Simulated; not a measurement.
The lawrencium ion Lr0.75+, configuration [Rn] 5f14 7s1.25 7p1 (fractional occupations, a model configuration). All-electron calculation, Dirac Kohn-Sham, PBE, spin-unpolarised, spherical densities, finite nucleus; open shells fill j = l - 1/2 first; Fermi nuclear charge, rms radius 5.95 fm (estimated from 0.836 A^(1/3) + 0.57 fm). Program: a radial shooting solver on a logarithmic mesh with Libxc functionals.

Unscreened Slater integrals over Kohn-Sham orbitals (hartree). Large and small components are both included. Empty in this configuration: 7p3/2.

F0(7p1/2,7p1/2): 0.22613
F0(7p1/2,7s1/2): 0.24821
G1(7p1/2,7s1/2): 0.16007
F0(7p1/2,5f7/2): 0.29146
G4(7p1/2,5f7/2): 0.010031
F0(7p1/2,5f5/2): 0.29200
G2(7p1/2,5f5/2): 0.010699
F0(7p1/2,7p3/2): 0.20445
G2(7p1/2,7p3/2): 0.10235
F0(7s1/2,7s1/2): 0.28127
F0(7s1/2,5f7/2): 0.35756
G3(7s1/2,5f7/2): 0.018038
F0(7s1/2,5f5/2): 0.35848
G3(7s1/2,5f5/2): 0.016809
F0(7s1/2,7p3/2): 0.21864
G1(7s1/2,7p3/2): 0.10348
F0(5f7/2,5f7/2): 0.90574
F2(5f7/2,5f7/2): 0.44662
F4(5f7/2,5f7/2): 0.29138
F6(5f7/2,5f7/2): 0.21398
F0(5f7/2,5f5/2): 0.92062
F2(5f7/2,5f5/2): 0.45451
F4(5f7/2,5f5/2): 0.29679
G2(5f7/2,5f5/2): 0.45359
G4(5f7/2,5f5/2): 0.29631
G6(5f7/2,5f5/2): 0.21774
F0(5f7/2,7p3/2): 0.24646
F2(5f7/2,7p3/2): 0.031971
G2(5f7/2,7p3/2): 0.0081980
G4(5f7/2,7p3/2): 0.0072069
F0(5f5/2,5f5/2): 0.93619
F2(5f5/2,5f5/2): 0.46324
F4(5f5/2,5f5/2): 0.30290
F0(5f5/2,7p3/2): 0.24685
F2(5f5/2,7p3/2): 0.030769
G2(5f5/2,7p3/2): 0.0078337
G4(5f5/2,7p3/2): 0.0068830
F0(7p3/2,7p3/2): 0.18931
F2(7p3/2,7p3/2): 0.10357

Timing: the calculation behind this took 0.22 s (wall time) on one thread (processor not recorded).
